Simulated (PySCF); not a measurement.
A species of formula C6H9ClO2 has this rotational fingerprint, computed with PBE0/pcSseg-1 in PySCF (dipole) on a GFN2-xTB geometry, gas phase:

```
Rotational constants : A = 2941, B = 777.9, C = 622.7 MHz
Dipole components    : |μa| = 5.85 D, |μb| = 0.67 D, |μc| = 0.07 D
Inertial defect      : -10.01 u·Å²
κ                    : -0.87
```

Task: Which candidate fits, each taken in the one conformer that was computed?
A. `[CH3:1][O:2]/[C:3]([CH3:4])=[C:5](\[CH3:6])[C:7](=[O:8])[Cl:9]` with C1–O2–C3–C4 -1°, C3–C5–C7–O8 4°
B. `[CH3:1][C:2](=[O:3])[O:4][CH2:5][CH2:6]/[CH:7]=[CH:8]\[Cl:9]` with C1–C2–O4–C5 180°, C2–O4–C5–C6 84°, O4–C5–C6–C7 61°, C5–C6–C7–C8 117°
C. `[CH3:1][O:2][C@@:3]1([CH3:4])[CH2:5][C@@H:6]1[C:7](=[O:8])[Cl:9]` with C1–O2–C3–C4 58°, C5–C6–C7–O8 -19°

Result: A. It is CO/C(C)=C(\C)C(=O)Cl, an asymmetric top. The candidates at the same level (rigid rotor, commonest isotopes):

```tsv
SMILES	A (MHz)	B (MHz)	C (MHz)	μa (D)	μb (D)	μc (D)	Δ (u·Å²)	point group	rotor
CC(=O)OCC/C=C\Cl	4334	489.4	467.8	0.72	2.08	0.80	-69.01	C1	near-prolate asymmetric top
CO/C(C)=C(\C)C(=O)Cl	2941	777.9	622.7	5.85	0.67	0.07	-10.01	near Cs	asymmetric top
CO[C@@]1(C)C[C@@H]1C(=O)Cl	2176	887.1	769.7	2.85	0.93	0.13	-145.37	C1	asymmetric top
```

`CC(=O)OCC/C=C\Cl` has A 47 % too high; `CO[C@@]1(C)C[C@@H]1C(=O)Cl` has A 26 % too low. No structure here is proved a minimum.

Cost: 3 timed runs behind this (PBE0/pcSseg-1 NMR shielding; inputs of 18 atoms) took 33 to 61 s of wall time each, on one thread of Arm Neoverse N1 or Arm Neoverse V2 (where recorded). Some hosts were shared, so the times are rough.
